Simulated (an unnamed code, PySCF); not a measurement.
Gas-phase reaction (SMILES): C[Si](C)(C)C(F)(F)F [trimethyl(trifluoromethyl)silane] + [H][H] (H2) → C[SiH](C)C [trimethylsilane] + FC(F)F; hydrogen cleaves one Si-C bond, a model of a ligand-exchange step.

Structures are relaxed separately at B3LYP-D3(BJ)/def2-TZVP in the unnamed code, one conformer each, not searched for the lowest. Cores are frozen in the correlated levels unless marked. Spin-orbit coupling is left out. Non-relativistic. Basis-set limits of correlation are two-point, X^-3; Hartree-Fock from the larger set. The bracket is a focal-point correction in the basis named. Thermal terms are rigid-rotor harmonic-oscillator values from B3LYP-D3(BJ) frequencies (unnamed code or PySCF) at 298.15 K and 1 atm. 1 Eh = 627.5095 kcal/mol.

| species | E, RI-MP2/CBS(aug-cc-pV(T+d)Z,aug-cc-pV(Q+d)Z)+[CCSD(T)-MP2]/aug-cc-pV(T+d)Z (unnamed code) (Eh) | E, wB97X-V/def2-TZVPD (unnamed code) (Eh) | H - E (Eh) |
|---|---|---|---|
| C[Si](C)(C)C(F)(F)F | -746.12913 | -746.93777 | 0.13692 |
| [H][H] (H2) | -1.17524 | -1.17238 | 0.01336 |
| C[SiH](C)C | -409.29014 | -409.83649 | 0.12691 |
| FC(F)F | -338.02586 | -338.28442 | 0.02949 |

Q: Work out ΔE and ΔH at 298.15 K at the first level, then ΔH at the second.

A: 
1. ΔE = [(-409.29014) + (-338.02586)] - [(-746.12913) + (-1.17524)] = -0.01163 Eh = -7.3 kcal/mol at RI-MP2/CBS(aug-cc-pV(T+d)Z,aug-cc-pV(Q+d)Z)+[CCSD(T)-MP2]/aug-cc-pV(T+d)Z.
2. The terms H - E add up to 0.00612 Eh, so ΔH = (-0.01163 + (0.00612))×627.5095 = -3.5 kcal/mol.
3. At wB97X-V/def2-TZVPD the same steps give ΔE = -6.8 and ΔH = -2.9 kcal/mol, a shift of +0.6 from the first level.
4. These values are not checked against measurement here, since the tables used lack a sound gas-phase enthalpy of formation for at least one species.
